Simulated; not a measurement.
Rn70+, configuration [Ne] 3s2 3p4.

Calculated with a radial shooting solver on a logarithmic mesh with Libxc functionals: scalar-relativistic Kohn-Sham, PBEsol, spin-polarised, spherical densities, finite nucleus; open shells are filled with parallel spins first (spin-orbit coupling, left out, can overturn this in heavy ions); Fermi nuclear charge, rms radius 5.6915 fm.

Energy parts (hartree):
| part | energy |
|---|---|
| total | -17562.7945 |
| kinetic | 20856.6851 |
| electron-nucleus | -39775.0839 |
| Hartree | 1551.9445 |
| exchange-correlation | -196.3401 |

Orbitals (lengths in bohr, moments of r in powers of bohr; <r^-3> diverges for s and p1/2; r(max) is where P^2 peaks; r(90%) holds 90 % of the orbital's charge):
orbital  occ.  eigenvalue (hartree)  r(90%)    r(max)  <r^-3>      <r^2>
1s up       1             -3844.044  0.0277  0.009130       -  0.0003153
1s down     1             -3843.698  0.0277  0.009129       -  0.0003152
2s up       1             -875.0312  0.0975   0.05320       -   0.004661
2s down     1             -874.7804  0.0974   0.05320       -   0.004659
2p up       3             -776.2272  0.0934   0.04462   36590   0.004010
2p down     3             -775.8828  0.0934   0.04463   36580   0.004008
3s up       1             -348.9828   0.222    0.1445       -    0.02659
3s down     1             -348.0531   0.222    0.1445       -    0.02662
3p up       3             -320.3149   0.226    0.1438   10280    0.02686
3p down     1             -319.3882   0.226    0.1438   10280    0.02690

The highest occupied level is 3p down at -8691.0 eV. The spin density at the nucleus is -129.7 e/bohr^3 (1s -226.9, 2s 18.4, 3s 78.9). Spin moment in Bohr magnetons: 2. For comparison, the ionisation energy in NIST's Atomic Spectra Database is 8570 eV (theoretical). In exact Kohn-Sham theory the highest level is minus the ionisation energy, but local and semilocal functionals leave it too shallow, through self-interaction and a potential that decays too fast; potentials with the right tail come closer. The density falls to 0.001 e/bohr^3 at r = 0.48 bohr.

Time and hardware: the run behind this took 0.1 s of wall time on one thread (processor not recorded).
